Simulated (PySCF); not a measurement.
Choosing a molecule for a target property.

Species are written as SMILES; each is one conformer at its optimised geometry, gas phase, non-relativistic unless stated; the electronic structure was computed with PySCF and density fitting.

The conformers computed, where there is a choice (atom-mapped SMILES and torsion angles):
- `[CH:1]#[C:2][C:3]1=[CH:4][C:5](=[O:6])[CH:7]=[C:8]([O:9][CH3:10])[C:11]1=[O:12]`: C7–C8–O9–C10 180°
- `[CH3:1][CH:2]=[C:3]=[CH:4][C@@H:5]([F:6])[O:7][C:8]([CH3:9])=[O:10]`: C3–C4–C5–F6 111°, C4–C5–O7–C8 147°, C5–O7–C8–C9 174°
- `[CH3:1][C:2](=[O:3])/[CH:4]=[C:5](\[Cl:6])[O:7][CH2:8][F:9]`: C1–C2–C4–C5 177°, C4–C5–O7–C8 168°, C5–O7–C8–F9 -74°

(1) Wanted: HOMO energy between -7.6 eV and -7.3 eV (PBE0/pcSseg-1) and HOMO–LUMO gap below 5 eV (PBE0/pcSseg-1), at GFN2-xTB geometries. Which candidate meets both?
A. `CC=C=C[C@@H](F)OC(C)=O`
B. `C#CC1=CC(=O)C=C(OC)C1=O`
C. `CC(=O)C#N`
D. `CC(=O)/C=C(\Cl)OCF`

## Answers

(1) B. Computed values:
```
                species  HOMO energy  HOMO–LUMO gap
              CC(=O)C#N     -8.82 eV        6.28 eV
 CC=C=C[C@@H](F)OC(C)=O     -7.72 eV        7.41 eV
C#CC1=CC(=O)C=C(OC)C1=O     -7.39 eV        3.64 eV
     CC(=O)/C=C(\Cl)OCF     -7.18 eV        5.64 eV
```

Timing: 4 timed runs behind this (PBE0/pcSseg-1 NMR shielding; inputs of 8 to 19 atoms) took 4.6 to 70 s of wall time each, on one thread of Arm Neoverse V1 or Intel Xeon Platinum 8259CL (where recorded). Some hosts were shared, so the times are rough.
